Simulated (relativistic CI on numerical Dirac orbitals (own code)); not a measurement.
**Rg LXXI: computed level list**

Computed by Dirac-Coulomb-Breit CI, orbitals from a KLI potential per configuration, a model potential for QED, unscaled Slater integrals (own radial code, finite nucleus).

CI space (outside the closed core [Ar] 3d10): 4s²4p⁶4d⁵, 4s²4p⁶4d⁴4f, 4s²4p⁵4d⁶, 4s²4p⁵4d⁵4f, 4s4p⁶4d⁶, 4s4p⁶4d⁵4f, 4s²4p⁶4d³4f5s, 4s²4p⁶4d⁴5s, 4s²4p⁶4d⁴5p, 4s²4p⁶4d⁴5d, 4s²4p⁵4d⁵5s, 4s²4p⁶4d⁴5f, 4s²4p⁶4d³5s5p, 4s²4p⁶4d⁴5g, 4s4p⁶4d⁴4f5s, 4p⁶4d⁶4f, 4s²4p⁶4d⁴6s, 4p⁶4d⁷, 4p⁵4d⁸, 4p⁵4d⁷4f, 4s²4p⁶4d³5s², 4s²4p⁶4d²4f5s², 4s²4p⁵4d³4f5s², 4s4p⁶4d³4f5s². Double excitations out of closed p, d and f shells are left out; levels of such configurations are missing from the list, as are those of other unlisted configurations, and high levels can miss mixing partners. These lack a partner that the ground configuration has and come out too high: 4s²4p⁵4d⁵5s.

The lowest level is 4s²4p⁶4d⁵ ²D5/2, with 28 % of that term; Hund's rules for 4s²4p⁶4d⁵ give ⁶S with J = 5/2, of which the calculation keeps J, while another term leads.

```csv
No.,Configuration,Term,J,E (eV),%,Lifetime (s),jj configuration (%)
1,4s²4p⁶4d⁵,²D,5/2,0.000,28,,4d5/2 (99)
2,4s²4p⁶4d⁵,⁶S,5/2,139.545,27,2.53e-08,4d3/2^3 4d5/2^2 (99)
3,4s²4p⁶4d⁵,⁴G,7/2,147.397,28,5.92e-08,4d3/2^3 4d5/2^2 (99)
4,4s²4p⁶4d⁵,²H,11/2,148.359,48,,4d3/2^3 4d5/2^2 (99)
5,4s²4p⁶4d⁵,⁴D,3/2,149.222,37,2.96e-08,4d3/2^3 4d5/2^2 (99)
6,4s²4p⁶4d⁵,²G,9/2,152.629,39,2.69e-05,4d3/2^3 4d5/2^2 (99)
7,4s²4p⁶4d⁵,²D,5/2,156.084,43,2.33e-06,4d3/2^3 4d5/2^2 (99)
8,4s²4p⁶4d⁵,²F,7/2,158.569,39,1.46e-06,4d3/2^3 4d5/2^2 (99)
9,4s²4p⁶4d⁵,²S,1/2,160.158,38,7.77e-06,4d3/2^3 4d5/2^2 (99)
10,4s²4p⁶4d⁵,²D,3/2,174.072,68,4.96e-07,4d3/2^3 4d5/2^2 (99)
11,4s²4p⁶4d⁵,⁶S,5/2,286.142,41,1.42e-08,4d3/2^2 4d5/2^3 (99)
12,4s²4p⁶4d⁵,⁴D,7/2,292.757,52,2.39e-08,4d3/2^2 4d5/2^3 (99)
13,4s²4p⁶4d⁵,⁴G,11/2,292.969,51,3.58e-08,4d3/2^2 4d5/2^3 (99)
14,4s²4p⁶4d⁵,⁴G,9/2,294.455,66,3.57e-08,4d3/2^2 4d5/2^3 (99)
15,4s²4p⁶4d⁵,²I,13/2,296.814,99,1.86e-07,4d3/2^2 4d5/2^3 (99)
16,4s²4p⁶4d⁵,⁴D,1/2,298.430,79,1.90e-08,4d3/2^2 4d5/2^3 (99)
17,4s²4p⁶4d⁵,²F,5/2,300.123,42,2.67e-08,4d3/2^2 4d5/2^3 (99)
18,4s²4p⁶4d⁵,⁴P,3/2,300.302,54,1.57e-08,4d3/2^2 4d5/2^3 (99)
19,4s²4p⁶4d⁵,²H,9/2,304.510,52,2.55e-08,4d3/2^2 4d5/2^3 (100)
20,4s²4p⁶4d⁵,²G,7/2,305.781,61,7.62e-08,4d3/2^2 4d5/2^3 (99)
21,4s²4p⁶4d⁵,²D,3/2,307.160,80,5.92e-08,4d3/2^2 4d5/2^3 (99)
22,4s²4p⁶4d⁵,⁴F,5/2,307.783,66,2.24e-08,4d3/2^2 4d5/2^3 (99)
23,4s²4p⁶4d⁵,⁴P,1/2,312.719,52,3.38e-08,4d3/2^2 4d5/2^3 (98)
24,4s²4p⁶4d⁵,²G,7/2,312.852,49,4.89e-08,4d3/2^2 4d5/2^3 (99)
25,4s²4p⁶4d⁵,²G,9/2,318.778,82,9.24e-08,4d3/2^2 4d5/2^3 (99)
26,4s²4p⁶4d⁵,²P,3/2,329.461,74,8.86e-08,4d3/2^2 4d5/2^3 (99)
27,4s²4p⁶4d⁵,²D,5/2,333.573,83,6.02e-08,4d3/2^2 4d5/2^3 (99)
28,4d⁴(3P)4f,⁴G°,5/2,362.999,29,5.90e-11,4d3/2^4 4f5/2 (99)
29,4d⁴(1S)4f,²F°,7/2,420.551,18,3.08e-12,4d3/2^4 4f7/2 (91)
30,4s²4p⁶4d⁵,⁴P,5/2,441.966,32,1.04e-08,4d3/2 4d5/2^4 (99)
31,4s²4p⁶4d⁵,²F,7/2,449.082,28,1.49e-08,4d3/2 4d5/2^4 (99)
32,4s²4p⁶4d⁵,²H,11/2,450.127,52,1.99e-08,4d3/2 4d5/2^4 (99)
33,4s²4p⁶4d⁵,⁴D,3/2,451.311,34,1.20e-08,4d3/2 4d5/2^4 (99)
34,4s²4p⁶4d⁵,²G,9/2,454.778,45,2.08e-08,4d3/2 4d5/2^4 (99)
35,4s²4p⁶4d⁵,²D,5/2,458.434,52,1.98e-08,4d3/2 4d5/2^4 (99)
36,4s²4p⁶4d⁵,²G,7/2,460.748,45,2.06e-08,4d3/2 4d5/2^4 (99)
37,4p⁵4d⁶(3F),⁴G°,11/2,462.071,44,2.77e-11,4p3/2^3 4d5/2^2 (98)
38,4s²4p⁶4d⁵,²S,1/2,464.419,40,2.06e-08,4d3/2 4d5/2^4 (99)
39,4p⁵4d⁶(1D),²D°,5/2,467.563,32,2.49e-11,4p3/2^3 4d5/2^2 (98)
40,4p⁵4d⁶(3F),⁴F°,9/2,470.634,38,2.48e-11,4p3/2^3 4d5/2^2 (98)
41,4p⁵4d⁶(3P),⁴D°,7/2,471.745,32,2.50e-12,4p3/2^3 4d5/2^2 (88)
42,4s²4p⁶4d⁵,²D,3/2,477.861,72,1.81e-08,4d3/2 4d5/2^4 (99)
43,4p⁵4d⁶(1D),²P°,1/2,477.886,42,2.54e-11,4p3/2^3 4d5/2^2 (98)
44,4p⁵4d⁶(3F),²D°,5/2,485.193,18,1.27e-12,4p3/2^3 4d5/2^2 (61)
45,4p⁵4d⁶(3F),⁴D°,7/2,485.691,29,2.90e-12,4p3/2^3 4d5/2^2 (87)
46,4p⁵4d⁶(3P),²P°,3/2,488.528,19,1.50e-12,4p3/2^3 4d5/2^2 (70)
47,4p⁵4d⁶(1S),²P°,3/2,494.174,37,2.40e-11,4p3/2^3 4d5/2^2 (97)
48,4d⁴(5D)4f,⁶H°,5/2,503.923,23,1.31e-11,4d3/2^3 4d5/2 4f5/2 (96)
49,4d⁴(3P)4f,⁴G°,7/2,505.572,26,6.00e-11,4d3/2^3 4d5/2 4f5/2 (99)
50,4d⁴(3P)4f,⁴F°,3/2,506.330,39,7.19e-11,4d3/2^3 4d5/2 4f5/2 (99)
51,4d⁴(1G)4f,²I°,11/2,507.076,29,5.98e-11,4d3/2^3 4d5/2 4f5/2 (99)
52,4d⁴(3F)4f,⁴I°,9/2,509.945,26,5.32e-11,4d3/2^3 4d5/2 4f5/2 (99)
53,4d⁴(1D)4f,²G°,7/2,513.462,25,3.68e-11,4d3/2^3 4d5/2 4f5/2 (99)
54,4d⁴(1D)4f,²F°,5/2,513.975,29,1.18e-10,4d3/2^3 4d5/2 4f5/2 (99)
55,4d⁴(1G)4f,²K°,13/2,514.049,30,1.44e-09,4d3/2^3 4d5/2 4f5/2 (98)
56,4d⁴(1G)4f,²H°,9/2,514.657,29,6.63e-11,4d3/2^3 4d5/2 4f5/2 (98)
57,4d⁴(1D)4f,²D°,3/2,517.997,24,2.39e-11,4d3/2^3 4d5/2 4f5/2 (98)
58,4d⁴(3D)4f,⁴P°,1/2,519.641,29,2.90e-10,4d3/2^3 4d5/2 4f5/2 (97)
59,4d⁴(1G)4f,²G°,7/2,521.807,25,3.48e-11,4d3/2^3 4d5/2 4f5/2 (98)
60,4d⁴(1D)4f,²H°,9/2,525.683,25,2.48e-10,4d3/2^3 4d5/2 4f5/2 (97)
61,4d⁴(3F)4f,⁴G°,5/2,528.251,28,3.59e-11,4d3/2^3 4d5/2 4f5/2 (98)
62,4d⁴(1F)4f,²I°,11/2,528.994,26,1.49e-09,4d3/2^3 4d5/2 4f5/2 (97)
63,4d⁴(3F)4f,⁴F°,3/2,530.178,33,4.58e-10,4d3/2^3 4d5/2 4f5/2 (98)
64,4d⁴(3D)4f,⁴D°,1/2,531.548,46,3.93e-11,4d3/2^3 4d5/2 4f5/2 (98)
65,4d⁴(3P)4f,⁴F°,9/2,553.276,23,6.02e-11,4d3/2^3 4d5/2 4f7/2 (99)
66,4s²4p⁶4d⁴4f,²D°,5/2,559.364,18,4.89e-12,4d3/2^3 4d5/2 4f7/2 (94)
67,4d⁴(3P)4f,⁴D°,7/2,560.387,22,3.68e-12,4d3/2^3 4d5/2 4f7/2 (94)
68,4d⁴(1G)4f,²K°,15/2,562.969,31,3.79e-08,4d3/2^3 4d5/2 4f7/2 (99)
69,4d⁴(1G)4f,²H°,11/2,564.339,29,7.07e-12,4d3/2^3 4d5/2 4f7/2 (96)
70,4d⁴(3F)4f,⁴D°,7/2,565.968,23,1.05e-13,4d3/2^3 4d5/2 4f5/2 (65)
```

Energies count from the lowest computed level; ° marks odd parity; lifetimes are radiative, by E1, M1, E2, M2, E3 decay to levels of this space only; some are left blank where a channel outside the calculation adds to the decay or the decay crosses a small, uncertain gap. Percentages are summed over parent terms; the parents shown are those of the largest component, closed shells are left out there. Filled j subshells are mostly left out of the jj labels.

The mean weight of the leading LS term, summed over parents, in these 70 levels is 41 %, and that of the leading jj configuration (from the same eigenvectors) 97 %, so jj coupling describes them better and the LS labels are nominal.

At this charge energies of transitions that change n are usually good to better than 1 %, and those within a shell (Δn = 0) to a few per cent.

LS names give the leading component of a level, which can be under half, so a name can repeat, a term be missing and a line seem to break the LS rules.

Timing: the run behind this took 9.4 s of wall time on one thread of Intel Xeon 6975P-C (Granite Rapids). The host was shared with other jobs.
